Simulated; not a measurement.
The gradient vanishes at this geometry of Si2H2 (point group D∞h).

```xyz
4

Si     0.0000     0.0000    -0.9918
Si     0.0000     0.0000     0.9918
H      0.0000     0.0000    -2.4661
H      0.0000     0.0000     2.4661
```
Charge 0, spin multiplicity 1.

Is this stationary point a minimum or a saddle point for PBE/def2-TZVP, restricted as run? Give the evidence from the Hessian.

Saddle of order 2, 598i, 598i cm⁻¹. Modes (cm⁻¹): 598i, 598i, 404, 404, 738, 2269, 2271. The lowest imaginary mode moves mainly H4, H3. Stepping along it and relaxing lowers the energy by 20.3 kcal/mol: the network is kept, and the end is a trans-bent chain H–Si–Si–H, SMILES [SiH]#[SiH] (that point against this one: Si–Si 2.11 against 1.98 Å; sorted bond angles differing by up to 55°), and the point group is then C2h (minimum). Another start of this set ends 19.8 kcal/mol lower than the final point (three-dimensional, 5 bonds (2 H with 2 neighbours, 2 Si with 3 neighbours); C2v).
